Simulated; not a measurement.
A set of 12 reactions (redistribution), with CCSD(T)/CBS values in kJ/mol:

| reaction | ΔE |
| --- | --- |
| `[CH3][Ta](=[S])([Cl])[Cl]` + `[O]=[Nb]([OH])([OH])[Cl]` → `[S]=[Ta]([Cl])([Cl])[Cl]` + `[CH3][Nb](=[O])([OH])[OH]` | 12.5 |
| `C#[C][Zr]([F])([F])[F]` + `OBCl` → `[F][Zr]([F])([F])[Cl]` + `C#CBO` | -84.0 |
| `F[Si](F)(Cl)[S][GeH2][Cl]` + `CO[SiH](O)Cl` → `O[SiH](Cl)O[Si](F)(F)Cl` + `C[S][GeH2][Cl]` | -111.6 |
| `[F][AlH][SbH2]` + `B[Si](O)(F)F` → `[BH2][AlH][SbH2]` + `O[Si](F)(F)F` | 36.5 |
| `OB(O)OC[SiH3]` + `CC(F)[SiH2]N` → `N[SiH2]C(F)[SiH3]` + `CCOB(O)O` | -22.3 |
| `[F][Ga]([SiH3])[Cl]` + `CN[SiH](S)Cl` → `CN[SiH]([SiH3])Cl` + `[F][Ga]([SH])[Cl]` | 15.2 |
| `O[SiH](F)[SiH2]F` + `FB1CS1` → `F[SiH2][SiH](F)F` + `OB1CS1` | -34.2 |
| `OC(F)[SiH2]Br` + `BOC[SiH](F)F` → `BOC[SiH2]Br` + `OC(F)[SiH](F)F` | -0.3 |
| `[CH3][Ta](=[S])([Cl])[Cl]` + `[NH2][Ga]([F])[SH]` → `[NH2][Ta](=[S])([Cl])[Cl]` + `[CH3][Ga]([F])[SH]` | -74.7 |
| `C[SiH](C)CCl` + `F[CH2][GeH3]` → `C[SiH](F)CCl` + `C[CH2][GeH3]` | -205.6 |
| `[OH][W]([OH])([Cl])([Cl])([Cl])[Cl]` + `OC[SiH2]Cl` → `[OH][W]([Cl])([Cl])([Cl])([Cl])[Cl]` + `OC[SiH2]O` | 31.4 |
| `C=C[SiH2]N[SiH3]` + `B[CH2][GaH2]` → `B[SiH2]N[SiH3]` + `C=C[CH2][GaH2]` | 93.2 |

Calculated with an electronic-structure code (gas phase, PBE0-D4/def2-TZVP geometries, no zero-point term in ΔE). CCSD(T)/CBS is the MP2 limit (def2-TZVPP, def2-QZVPP) plus CCSD(T) − MP2 in def2-TZVPP, frozen cores. This one scheme is used for every species. Functionals use def2-TZVPP. B3LYP here is the variant with VWN-RPA as its local correlation; programs differ in this. def2 core potentials past Kr. For Br, Ga, Ge, Nb, Sb, Ta, W, Zr outer-core shells are correlated without core-valence functions, which leaves a few kJ/mol of doubt a bond. Scalar relativity is left out up to krypton. Each species was taken in one conformer, which may not be the lowest.

Q: Give the mean, mean absolute and largest difference (level minus CCSD(T)/CBS, kJ/mol) for: PBE0-D4, B3LYP-D4, ωB97M-V, B2PLYP, r2SCAN, B3LYP, HF/def2-TZVPP, MP2/def2-TZVPP, SCS-MP2/def2-TZVPP, CCSD/def2-TZVPP, CCSD(T)/def2-TZVPP, HF/CBS(def2), MP2/CBS(def2), CCSD/CBS(def2). (Best estimate.)

A: the program gave:
```csv
level,mean,mean absolute,largest
PBE0-D4,1.2,4.0,14.6
B3LYP-D4,1.6,3.9,12.9
ωB97M-V,3.0,3.5,9.6
B2PLYP,0.7,2.4,6.1
r2SCAN,0.3,3.6,9.8
B3LYP,1.9,3.6,10.7
HF/def2-TZVPP,0.7,6.9,19.1
MP2/def2-TZVPP,-0.9,2.7,-11.8
SCS-MP2/def2-TZVPP,0.2,2.4,5.9
CCSD/def2-TZVPP,0.8,2.6,6.4
CCSD(T)/def2-TZVPP,0.5,1.8,5.7
HF/CBS(def2),0.2,7.6,20.5
MP2/CBS(def2),-1.4,3.1,-13.0
CCSD/CBS(def2),0.3,1.6,5.2
```

The largest T1 diagnostic in the set is 0.023, for `[OH][W]([Cl])([Cl])([Cl])([Cl])[Cl]` (customary mark 0.02).

CCSD(T)/CBS is a level of theory with its own doubt, and the functionals carry their triple-zeta basis error, so these figures describe this set and don't rank the functionals.

Wall times of runs on species here (5 to 14 atoms): PBE0-D4/def2-TZVPP single point (47 runs), 0.95 to 15 s each on 2 to 4 threads, plus one NVIDIA H100 GPU for 6 of the runs; wB97M-V/def2-TZVPP single point (47 runs), 2.8 to 20 s each on 2 to 4 threads, plus one NVIDIA H100 GPU for 6 of the runs; PBE0-D4/def2-TZVP relaxation (47 runs), 8.5 s to 1.9 min each on 2 to 4 threads, plus one NVIDIA H100 GPU for 7 of the runs; PBE0-D4/def2-TZVP vibrational analysis (32 runs), 42 s to 6.6 min each on 2 to 4 threads, plus one NVIDIA H100 GPU for 2 of the runs. They ran on various AMD EPYC, Arm Neoverse and Intel Xeon processors (where recorded). Some hosts and some GPUs were shared, and the program was a development build.
